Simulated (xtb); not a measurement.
xtb input (GFN2-xTB):

```bash
xtb mol.xyz --gfn 2 --sp --chrg 1 --uhf 0
```
mol.xyz:
```
6

W     -0.01064966     0.00949806    -0.01658779
H      0.72290291     1.26070871    -0.89514648
H     -0.12552503     0.57384013     1.55475864
H      0.79347029    -0.70766901     1.23590052
H     -1.57366542    -0.50194273    -0.42999176
H      0.97089189    -1.32779391    -0.23802461
```

Output:

```
           -------------------------------------------------
          |                Calculation Setup                |
           -------------------------------------------------

           -------------------------------------------------
          |                 G F N 2 - x T B                 |
           -------------------------------------------------

        Reference                      10.1021/acs.jctc.8b01176
      * Hamiltonian:
        H0-scaling (s, p, d)           1.850000    2.230000    2.230000
        zeta-weighting                 0.500000
      * Dispersion:
        s8                             2.700000
        a1                             0.520000
        a2                             5.000000
        s9                             5.000000
      * Repulsion:
        kExp                           1.500000    1.000000
        rExp                           1.000000
      * Coulomb:
        alpha                          2.000000
        third order                    shell-resolved
        anisotropic                    true
        a3                             3.000000
        a5                             4.000000
        cn-shift                       1.200000
        cn-exp                         4.000000
        max-rad                        5.000000

          ...................................................
          :                      SETUP                      :
          :.................................................:
          :  # basis functions                  15          :
          :  # atomic orbitals                  14          :
          :  # shells                            8          :
          :  # electrons                        10          :
          :  max. iterations                   250          :
          :  Hamiltonian                  GFN2-xTB          :
          :  restarted?                      false          :
          :  GBSA solvation                  false          :
          :  PC potential                    false          :
          :  electronic temp.          300.0000000     K    :
          :  accuracy                    1.0000000          :
          :  -> integral cutoff          0.2500000E+02      :
          :  -> integral neglect         0.1000000E-07      :
          :  -> SCF convergence          0.1000000E-05 Eh   :
          :  -> wf. convergence          0.1000000E-03 e    :
          :  Broyden damping             0.4000000          :
          :  net charge                          1          :
          :  unpaired electrons                  0          :
          ...................................................

 iter      E             dE          RMSdq      gap      omega  full diag
   1     -3.9599005 -0.395990E+01  0.138E+01    0.26       0.0  T
   2     -1.0759222  0.288398E+01  0.604E+01    0.05       1.0  T
   3     -4.2108207 -0.313490E+01  0.102E+01    1.38       1.0  T
   4     -4.5669417 -0.356121E+00  0.683E+00    1.06       1.0  T
   5     -4.5547201  0.122216E-01  0.934E+00    0.69       1.0  T
   6     -4.5764806 -0.217604E-01  0.951E+00    1.24       1.0  T
   7     -4.5780879 -0.160739E-02  0.940E+00    1.57       1.0  T
   8     -4.6680987 -0.900108E-01  0.277E+00    1.79       1.0  T
   9     -4.6775064 -0.940767E-02  0.828E-01    1.81       1.0  T
  10     -4.6780371 -0.530714E-03  0.309E-01    1.82       1.0  T
  11     -4.6781504 -0.113227E-03  0.708E-02    1.83       1.0  T
  12     -4.6781559 -0.549496E-05  0.557E-02    1.81       1.0  T
  13     -4.6781570 -0.111735E-05  0.333E-02    1.81       1.2  T
  14     -4.6781589 -0.191403E-05  0.161E-02    1.81       2.5  T
  15     -4.6781591 -0.200464E-06  0.122E-02    1.81       3.3  T
  16     -4.6781593 -0.189473E-06  0.236E-03    1.81      17.3  T
  17     -4.6781593 -0.579118E-08  0.143E-03    1.81      28.5  T
  18     -4.6781593 -0.606581E-08  0.374E-04    1.81     109.1  T
  19     -4.6781593 -0.141313E-09  0.735E-05    1.81     555.5  T

   *** convergence criteria satisfied after 19 iterations ***

         #    Occupation            Energy/Eh            Energy/eV
      -------------------------------------------------------------
         1        2.0000           -0.8895232             -24.2052
         2        2.0000           -0.7648952             -20.8139
         3        2.0000           -0.7608001             -20.7024
         4        2.0000           -0.7081505             -19.2698
         5        2.0000           -0.5393037             -14.6752 (HOMO)
         6                         -0.4726102             -12.8604 (LUMO)
         7                         -0.4698378             -12.7849
         8                         -0.4494063             -12.2290
         9                         -0.4467213             -12.1559
        10                         -0.1964194              -5.3448
       ...                                ...                  ...
        14                          0.9849223              26.8011
      -------------------------------------------------------------
                  HL-Gap            0.0666935 Eh            1.8148 eV
             Fermi-level           -0.5059569 Eh          -13.7678 eV

 SCC (total)                   0 d,  0 h,  0 min,  0.003 sec
 SCC setup                      ...        0 min,  0.000 sec (  4.196%)
 Dispersion                     ...        0 min,  0.000 sec (  2.163%)
 classical contributions        ...        0 min,  0.000 sec (  0.776%)
 integral evaluation            ...        0 min,  0.000 sec ( 11.181%)
 iterations                     ...        0 min,  0.002 sec ( 67.595%)
 molecular gradient             ...        0 min,  0.000 sec ( 11.060%)
 printout                       ...        0 min,  0.000 sec (  2.598%)

         :::::::::::::::::::::::::::::::::::::::::::::::::::::
         ::                     SUMMARY                     ::
         :::::::::::::::::::::::::::::::::::::::::::::::::::::
         :: total energy              -4.656802121474 Eh    ::
         :: gradient norm              0.149582914248 Eh/a0 ::
         :: HOMO-LUMO gap              1.814822962693 eV    ::
         ::.................................................::
         :: SCC energy                -4.678159092004 Eh    ::
         :: -> isotropic ES           -0.265536185527 Eh    ::
         :: -> anisotropic ES         -0.000864781927 Eh    ::
         :: -> anisotropic XC          0.006446466777 Eh    ::
         :: -> dispersion             -0.002444403954 Eh    ::
         :: repulsion energy           0.021356970530 Eh    ::
         :: add. restraining           0.000000000000 Eh    ::
         :: total charge               1.000000000000 e     ::
         :::::::::::::::::::::::::::::::::::::::::::::::::::::

           -------------------------------------------------
          |                Property Printout                |
           -------------------------------------------------

    * Orbital Energies and Occupations

         #    Occupation            Energy/Eh            Energy/eV
      -------------------------------------------------------------
         1        2.0000           -0.8895232             -24.2052
         2        2.0000           -0.7648952             -20.8139
         3        2.0000           -0.7608001             -20.7024
         4        2.0000           -0.7081505             -19.2698
         5        2.0000           -0.5393037             -14.6752 (HOMO)
         6                         -0.4726102             -12.8604 (LUMO)
         7                         -0.4698378             -12.7849
         8                         -0.4494063             -12.2290
         9                         -0.4467213             -12.1559
Note: The following floating-point exceptions are signalling: IEEE_DENORMAL
normal termination of xtb
        10                         -0.1964194              -5.3448
        11                          0.3296659               8.9707
        12                          0.3315880               9.0230
        13                          0.3669978               9.9865
        14                          0.9849223              26.8011
      -------------------------------------------------------------
                  HL-Gap            0.0666935 Eh            1.8148 eV
             Fermi-level           -0.5059569 Eh          -13.7678 eV

     #   Z          covCN         q      C6AA      α(0)
     1  74 W        4.675     1.494   346.081    41.030
     2   1 H        0.930    -0.031     3.662     2.992
     3   1 H        0.937    -0.143     7.337     4.235
     4   1 H        0.942    -0.145     7.453     4.268
     5   1 H        0.930    -0.031     3.662     2.992
     6   1 H        0.937    -0.143     7.337     4.235

 Mol. C6AA /au·bohr⁶  :        922.837548
 Mol. C8AA /au·bohr⁸  :      76603.303588
 Mol. α(0) /au        :         59.752156

Wiberg/Mayer (AO) data.
largest (>0.10) Wiberg bond orders for each atom

 ---------------------------------------------------------------------------
     #   Z sym  total        # sym  WBO       # sym  WBO       # sym  WBO
 ---------------------------------------------------------------------------
     1  74 W    4.835 --     4 H    0.979     5 H    0.975     2 H    0.975
                             3 H    0.953     6 H    0.953
     2   1 H    0.999 --     1 W    0.975
     3   1 H    0.980 --     1 W    0.953
     4   1 H    0.979 --     1 W    0.979
     5   1 H    0.999 --     1 W    0.975
     6   1 H    0.980 --     1 W    0.953
 ---------------------------------------------------------------------------

Topologies differ in total number of bonds
Writing topology from bond orders to xtbtopo.mol

molecular dipole:
                 x           y           z       tot (Debye)
 q only:       -0.426       0.380      -0.664
   full:       -0.532       0.474      -0.829       2.778
molecular quadrupole (traceless):
                xx          xy          yy          xz          yz          zz
 q only:        0.699       1.195       0.124      -0.441      -0.093      -0.823
  q+dip:        1.070       1.657      -0.282       0.465      -1.407      -0.788
   full:        0.876       1.379      -0.169       0.232      -0.986      -0.706

           -------------------------------------------------
          | TOTAL ENERGY               -4.656802121474 Eh   |
          | GRADIENT NORM               0.149582914248 Eh/α |
          | HOMO-LUMO GAP               1.814822962693 eV   |
           -------------------------------------------------

------------------------------------------------------------------------
------------------------------------------------------------------------
 total:
 SCF:
```

The spin state was set by rule; other spins were not relaxed.
